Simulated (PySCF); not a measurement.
Level of theory: B3LYP-D3(BJ)/def2-TZVP // PBE0-D4/def2-TZVP in PySCF. Gas-phase values, no solvent. One relaxed conformer stands for a flexible species; it need not be the lowest. B3LYP has the VWN-RPA correlation part, as in Gaussian. Excitations are Tamm–Dancoff values on a coarser integration grid. The basis has no diffuse functions, so Rydberg states are missing or too high.

Reference species (SMILES): `N[SiH2]N[SiH3]` (neutral, multiplicity 1).

The HOMO–LUMO gap is 7.30 eV and the HOMO is -7.12 eV. The S1 excitation (TDA) is 6.29 eV and the S1 oscillator strength is 0.019.

Changed species: `N[SiH2][SiH2]N`.

Question: What does the change do to the HOMO–LUMO gap, HOMO, S1 excitation (TDA) and S1 oscillator strength?

Answer: the HOMO–LUMO gap falls by 0.80 eV, to 6.50 eV; the HOMO goes up by 0.25 eV, to -6.87 eV; the S1 excitation (TDA) drops by 0.78 eV, to 5.51 eV; the S1 oscillator strength is nearly the same.
